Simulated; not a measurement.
`[OH][Ga]([F])[Cl]` + `O=C/C=C\O` → `[F][Ga-]1([Cl])[O]C=CC=[O+]1` + H₂O  (ligand exchange at a Ga–O bond)

Computed with an electronic-structure code on PBE0-D4/def2-TZVP structures; ΔE is electronic, products minus reactants. CCSD(T)/CBS is the MP2 limit (def2-TZVPP, def2-QZVPP) plus CCSD(T) − MP2 in def2-TZVPP, frozen cores. This one scheme is used for every species. DFT in def2-TZVPP. For Ga outer-core shells are correlated without core-valence functions, which leaves a few kJ/mol of doubt a bond. Scalar relativity is left out up to krypton. Each species was taken in one conformer, which may not be the lowest.

CCSD(T)/CBS gives -118.2 kJ/mol.

(1) Another level gave -116.6 kJ/mol. Which?
A. r2SCANh-D4/def2-TZVPP
B. CCSD/def2-TZVPP
C. revPBE-D4/def2-TZVPP
D. BLYP/def2-TZVPP

Largest T1 diagnostic among the species: 0.018.

Results:

(1) A. r2SCANh-D4 -116.6, revPBE-D4 -99.7, BLYP -83.1, CCSD/def2-TZVPP -121.4 kJ/mol.

The D4 term adds −15.2 kJ/mol with B3LYP and −8.6 kJ/mol with PBE0; it sums over pairs of atoms, weighted by their polarisabilities, and B3LYP, whose exchange is more repulsive, gets the larger term. From r2SCAN to r2SCAN0 (25 % exact exchange), in def2-TZVPP and without D4, ΔE moves by −9.4 kJ/mol.

B3LYP here is the variant with VWN-RPA as its local correlation; programs differ in this.

CCSD(T)/CBS has its own doubt, a few kJ/mol and more with outer-core shells, so smaller differences from it don't rank the levels.

Wall-clock times of runs on species here (3 to 11 atoms): CCSD(T)/def2-QZVPP single point, 1.4 s on 2 threads; PBE0-D4/def2-TZVP vibrational analysis (4 runs), 0.8 s to 4.3 min each on 2 threads, plus one NVIDIA H100 GPU for one of the runs. The processor was AMD EPYC 7R13 (where recorded). Some hosts and some GPUs were shared, and the program was a development build.
